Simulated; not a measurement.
The gradient vanishes at this geometry of Al(Me)2H (point group C2v).

```xyz
10

Al     0.6226    -0.1504    -0.3956
C     -0.4249    -1.6248     0.3773
H      0.0048    -2.6143     0.1658
H     -1.4588    -1.6192    -0.0068
H     -0.5079    -1.5216     1.4721
C      0.0536     1.7148    -0.1390
H     -0.9549     1.8809    -0.5537
H      0.7321     2.4401    -0.6104
H     -0.0146     1.9656     0.9327
H      1.9479    -0.4713    -1.2424
```
Charge 0, spin multiplicity 1.

Problem. Minimum or saddle, according to PBE/def2-TZVP, restricted?

Solution. Saddle of order 2, 48i, 43i cm⁻¹. Vibrational wavenumbers (cm⁻¹): 48i, 43i, 168, 324, 513, 546, 563, 639, 694, 722, 756, 1176 (the lowest ones). The lowest imaginary mode moves mainly H4, H5, H7, H9, H3. Stepping along it and relaxing lowers the energy by 0.13 kcal/mol: the bonds are kept (that point against this one: another conformation, C–Al–C–H torsions 11/12/108/110/133/134° against 58/59/60/179/180°), and the point group is then C2 (minimum).
